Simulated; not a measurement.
Consider the substitution at a C–C bond: `CC(C)O[SiH3]` + `FB[SeH]` → `C[Se]BF` + `CCO[SiH3]`.

Isolated molecules relaxed with PBE0-D4/def2-TZVP; ΔE leaves out vibrations. CCSD(T)/CBS adds triple-zeta CCSD(T) − MP2 to the extrapolated MP2 energy (def2 sets, frozen cores). Functionals use def2-TZVPP. For Se outer-core shells are correlated without core-valence functions, which leaves a few kJ/mol of doubt a bond. Scalar relativity is left out up to krypton. Each species was taken in one conformer, which may not be the lowest.

| level | ΔE (kJ/mol) |
| --- | --- |
| B97M-V | 19.0 |
| BHLYP-D4 | 17.3 |
| RPA@PBE/def2-TZVPP | 15.9 |
| CCSD/CBS(def2) | 18.0 |

(1) What does CCSD(T)/CBS give? (Estimate.)

(2) What do rigid-rotor, harmonic-oscillator terms from PBE0-D4/def2-TZVP frequencies (298.15 K, 1 bar) make of the CCSD(T)/CBS value? (Best estimate.)

Largest T1 diagnostic among the species: 0.012.

## Answers

(1) Computed: +17.5 kJ/mol. The listed levels differ from it by 1.5, -0.2, -1.6, 0.5 kJ/mol.

(2) Computed: ΔZPE = +4.8 kJ/mol, ΔH = +23.6 kJ/mol, ΔS = 12 J/(mol·K), ΔG = +20.1 kJ/mol. Modes under 50 cm⁻¹ make the entropy rough.

At CCSD(T), def2-SVP lies +15.9 kJ/mol from the extrapolated value and def2-TZVPP −0.6 kJ/mol. From PBE to PBE0 (25 % exact exchange), in def2-TZVPP and without D4, ΔE moves by +3.1 kJ/mol. Leaving LDA and LC-ωPBE aside and taking each functional with its dispersion term where it has one, the values, not all of them listed here, spread over 6.8 kJ/mol, from BLYP-D4 to CAM-B3LYP-D4. LDA lies +13.2 kJ/mol from PBE without D4.

CCSD(T)/CBS has its own doubt, a few kJ/mol and more with outer-core shells, so smaller differences from it don't rank the levels.

Wall-clock times of runs on species here (5 to 15 atoms): BLYP-D4/def2-TZVPP single point (4 runs), 1.3 to 2.9 s each; BHLYP-D4/def2-TZVPP single point (4 runs), 1.8 to 4.1 s each; B97M-V/def2-TZVPP single point (4 runs), 5.5 to 13 s each; PBE0-D4/def2-TZVP vibrational analysis (4 runs), 41 s to 4.1 min each. They ran on 2 to 4 threads of Arm Neoverse V1 or Arm Neoverse V2 (where recorded). Some hosts were shared with other jobs. The program was a development build.
